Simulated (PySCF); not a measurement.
**Computed properties of C3H5FOSi, SMILES C#C[Si@H](O)CF**

C3H5FOSi, SMILES C#C[Si@H](O)CF. Geometry: PBE0-D3(BJ)/def2-SVP. The structure was generated by enumeration; whether it is a known compound was not checked. The values are those of a single conformer. All values are computed for the isolated molecule unless a solvent is named; none is compared with measurement here.

**Structure.** All 27 harmonic modes at PBE0-D3(BJ)/def2-SVP (PySCF) are real, so it is a minimum. With heavy atoms numbered as in [CH:1]#[C:2][Si@H:3]([OH:4])[CH2:5][F:6], the shortest bond between them is C1–C2 at 1.217 Å and the longest Si3–C5 at 1.887 Å.

**Vibrations.** The strongest infrared lines (harmonic, unscaled, degenerate partners summed) lie at 886 cm⁻¹ (271 km/mol, H 67 %, Si 17 %, C 12 %), 811 cm⁻¹ (168 km/mol, H 58 %, C 15 %, O 13 %, Si 13 %), 2253 cm⁻¹ (125 km/mol, H 97 %). The softest mode is at 60 cm⁻¹ and the zero-point energy is 45.5 kcal/mol.

**Electronic structure.** CAM-B3LYP/def2-TZVP (PySCF) places the frontier levels at -9.56 and 0.34 eV, a gap of 9.90 eV, and gives a dipole moment of 2.21 D and a mean polarisability of 60.0 bohr³. PBE/def2-TZVP (PySCF) at the same geometry gives -6.84 and -1.63 eV, so its gap is 4.69 eV narrower. An orbital gap is neither the optical nor the fundamental gap.

**Excitations.** TDA-B3LYP/def2-SVPD (PySCF) has S1 at 5.69 eV (218 nm, f = 0.002, dark); the most intense of the 10 singlets computed lies at 7.30 eV (f = 0.18). T1 (TDA) is at 4.85 eV, 0.84 eV under S1. TDA-PBE/def2-SVPD (PySCF) puts S1 at 5.34 eV. No vertical singlet excitation falls in the visible range (under 3.1 eV).

**NMR.** GIAO shifts at PBE0/pcSseg-1 (PySCF) (non-relativistic, atoms alike by connectivity averaged): ¹³C from 76.6 to 105.6 ppm against TMS; ¹H from 1.3 to 5.3 ppm against TMS; ²⁹Si at -33.9 ppm against TMS; ¹⁹F at -316.2 ppm against CFCl3.

**Solvation.** SMD-B3LYP/6-31G* (PySCF) gives -3.6 kcal/mol in water, -5.4 kcal/mol in dichloromethane, -4.1 kcal/mol in diethylether (1 M in both phases, gas-phase geometry); of these solvents dichloromethane holds the molecule best.
